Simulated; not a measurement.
A geometry optimisation was started from the structure below. B2F2, start arrangement: cis-bent.

```xyz
4

B     -0.6133     0.0000    -0.8400
B     -0.6133     0.0000     0.8400
F      0.6133     0.0000    -1.5450
F      0.6133     0.0000     1.5450
```
Charge 0, spin multiplicity 1.

Problem. Describe the outcome of relaxing it with PBE/def2-TZVP, restricted as run.

Solution. After 9 energy evaluations the energy has fallen by 35.1 kcal/mol and it ends as a unit of BF + BF held by a long B1···B2 bond of 2.38 Å. Against the start: No longer counted as bonds: B1–B2 (1.68 → 2.38 Å). The end point (C2v): first-order saddle, 139i cm⁻¹. The lowest imaginary mode moves mainly B1, B2. The symmetry of the start probably held the run here.
Pushed off the saddle, the structure relaxes by a further 19.0 kcal/mol and now the network of the start is kept, and the end is a trans-bent chain F–B–B–F, SMILES F/B=B/F. Newly counted as bonds: B1–B2 (2.38 → 1.72 Å). The end point (C2h): minimum.

Final geometry:
Bond lengths (Å): B1–B2 1.721, B1–F3 1.299, B2–F4 1.299; angles (°): B2–B1–F3 130.7, B1–B2–F4 130.7.

Bonds are judged by distance (1.2 times the sum of covalent radii, 1.32 for bridging hydrogen, 1.5 where pieces are held stiffly; atoms across a flat four-ring of two O, N, S or halogen bridges, and doubly bridged s-block atoms, are not joined).
